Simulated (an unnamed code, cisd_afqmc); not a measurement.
Species: SbH, charge 0, triplet. SbH (SMILES [SbH], triplet).
B3LYP-D3(BJ)/def2-TZVP minimum from the unnamed code:
```
Sb
H 1 1.7225
```
Charge 0, spin multiplicity 3.

Atomisation energy term by term, kcal/mol (programs: unnamed code, cisd_afqmc). UHF or UKS for unpaired electrons; spin-orbit terms are left out. Cores are frozen in correlated methods (noble-gas shells, and filled d and f shells in the p block). Past Kr the def2 sets carry scalar-relativistic core potentials. AFQMC is phaseless with a CISD trial state; ± is one standard error, without the phaseless bias. Outlying blocks are dropped, and bars are widened where a walk drifts. Over all cases where full CI ran beside it in this data, AFQMC minus full CI had a median of +0.1 mEh and passed +0.4 mEh in a tenth of the cases. CBS(X,Y): correlation extrapolated as X^-3, Hartree-Fock from the larger set. A bracket is a step between two methods taken in the basis named. For partners of very few electrons the exact lower level stands in for a higher one. Spin-orbit terms, left out, reach several kcal/mol for Br and I, and more for heavier atoms.

```csv
term,basis,kcal/mol
Hartree-Fock,def2-QZVPP,37.78
CCSD correlation,"CBS(def2-TZVPP,def2-QZVPP)",21.37
(T),"CBS(def2-TZVPP,def2-QZVPP)",0.53
CCSDT(Q) - CCSD(T),def2-QZVPP,0.12
CCSDTQ - CCSDT(Q),def2-TZVPP,0.00
minus zero-point energy,"B3LYP-D3(BJ)/def2-TZVP, harmonic",-2.72
sum: D0,,57.1
```

The step beyond CCSD(T) by other levels: CCSDTQ in def2-SVP 0.14; AFQMC/CISD in def2-SVP 0.05 ± 0.05; CCSDT(Q) in def2-SVP 0.14; CCSDTQ in def2-TZVPP 0.11; CCSDT(Q) in def2-TZVPP 0.10 kcal/mol.
